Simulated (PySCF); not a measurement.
A made-up structure of CH3BClF, closed shell:

F1  (-0.987, 1.650, 0.366)
B2  (-0.278, 0.803, -0.362)
C3  (0.152, -0.536, 0.329)
Cl4  (1.083, -1.615, -0.733)
H5  (-0.012, 1.111, -1.486)
H6  (-1.435, 1.909, 1.115)
H7  (0.758, -0.326, 1.215)
(Å)

It is relaxed with PBE-D4/def2-SVP and then PBE0-D4/def2-TZVP (PySCF 2.14 with density fitting (its default auxiliary sets; JK sets also for MP2 and CCSD(T))). Atoms count as bonded within 1.22 times the sum of their covalent radii (H–H: 0.88 Å). The end point is not checked to be a true minimum.

Does its bonding change? (Judge from chemistry; the calculation decides.)

By the calculation: Yes. Formed: C3–H6; broken: F1–H6.

Where it ends: The first stage lowers the energy by 5.99 eV in 59 steps. It ends as CH₃BClF ([F][BH][CH2][Cl]):
```
7
angstrom
F 0.8448 2.1284 0.4001
B 0.5233 1.0491 -0.2927
C -0.5018 0.0644 0.3653
Cl -0.8665 -1.3564 -0.6383
H 1.0301 0.8952 -1.3646
H -1.4425 0.5817 0.5747
H -0.1230 -0.2891 1.3285
```

Labels in which every atom is bracketed show which atoms are joined, not bond orders.

For scale, one of the runs: PBE0-D4/def2-TZVP relaxation, 148 basis functions, launched by `OMP_NUM_THREADS=2 python run.py`. The run took 2.9 min on 2 CPU threads of an Arm Neoverse V1 (shared host), with 1.4 GiB of host memory at its peak.
